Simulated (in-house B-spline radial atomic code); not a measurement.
Ionisation energies along the 12-electron series, configuration [Ne] 3s2, as differences of self-consistent energies. Dirac energy differences include first-order Breit, QED and recoil terms. NIST's values go from ground level to ground level; the uncertainty of those that are theory runs from under 0.1 % in few-electron ions to several per cent in heavy many-electron ones. Computed with a radial B-spline atomic code at the basis-set limit: Dirac-Hartree-Fock, average of the configuration, finite nuclei.

```tsv
ion	configuration after	ionisation energy (eV)	IE/(q+1)² (eV)	-ε less Coulomb ΔSCF (eV)	Breit and QED recoil part (eV)	tabulated value (eV)	computed minus tabulated (eV)
Tm57+	[Ne] 3s1	5900.9	1.7541	0.2267	-8.7361	5901	0
Yb58+	[Ne] 3s1	6111.2	1.7556	0.22856	-9.2228	6111	0
Lu59+	[Ne] 3s1	?	?	?	?	?	?
Hf60+	[Ne] 3s1	6545.0	1.7589	0.23247	-10.26	6545	0
Ta61+	[Ne] 3s1	6768.6	1.7608	0.23451	-10.811	6769	0
W62+	[Ne] 3s1	?	?	?	?	?	?
Re63+	[Ne] 3s1	7229.9	1.7651	0.23879	-11.982	7230	0
Os64+	[Ne] 3s1	7467.6	1.7675	0.24103	-12.603	7468	0
Ir65+	[Ne] 3s1	7710.1	1.77	0.24334	-13.25	7710	0
Pt66+	[Ne] 3s1	7957.5	1.7727	0.24572	-13.922	7960	-2
Au67+	[Ne] 3s1	8209.9	1.7755	0.24818	-14.621	8210	0
Hg68+	[Ne] 3s1	8467.3	1.7785	0.25072	-15.347	8470	-3
Tl69+	[Ne] 3s1	8729.9	1.7816	0.25334	-16.102	8730	0
Pb70+	[Ne] 3s1	8997.7	1.7849	0.25605	-16.886	9000	-2
Bi71+	[Ne] 3s1	9270.8	1.7883	0.25885	-17.701	9270	1
Po72+	[Ne] 3s1	9549.3	1.792	0.26174	-18.547	9550	-1
At73+	[Ne] 3s1	9833.4	1.7957	0.26473	-19.427	9830	3
Rn74+	[Ne] 3s1	10122.9	1.7996	0.26781	-20.333	10120	3
Fr75+	[Ne] 3s1	10418.3	1.8037	0.27102	-21.28	10420	-2
Ra76+	[Ne] 3s1	10719.5	1.808	0.27433	-22.262	10720	0
Ac77+	[Ne] 3s1	?	?	?	?	?	?
Th78+	[Ne] 3s1	11339.9	1.817	0.28131	-24.336	11340	0
Pa79+	[Ne] 3s1	11659.6	1.8218	0.28501	-25.439	11660	0
U80+	[Ne] 3s1	11985.2	1.8267	0.28881	-26.567	11990	-5
```

(1) Fill in the row of Lu59+.

(2) Fill in the row of W62+.

(3) Fill in the row of Ac77+.

Answers

(1) ionisation energy (eV): 6325.8; IE/(q+1)² (eV): 1.7572; -ε less Coulomb ΔSCF (eV): 0.23049; Breit and QED recoil part (eV): -9.7307; tabulated value (eV): 6326; computed minus tabulated (eV): 0.

(2) ionisation energy (eV): 6996.9; IE/(q+1)² (eV): 1.7629; -ε less Coulomb ΔSCF (eV): 0.23662; Breit and QED recoil part (eV): -11.385; tabulated value (eV): 7000; computed minus tabulated (eV): -3.

(3) ionisation energy (eV): 11026.8; IE/(q+1)² (eV): 1.8124; -ε less Coulomb ΔSCF (eV): 0.27777; Breit and QED recoil part (eV): -23.284; tabulated value (eV): 11030; computed minus tabulated (eV): -3.

Timing: 48 timed runs behind this took 0.22 to 0.74 s of wall time each (median 0.41 s), on one thread (processor not recorded).
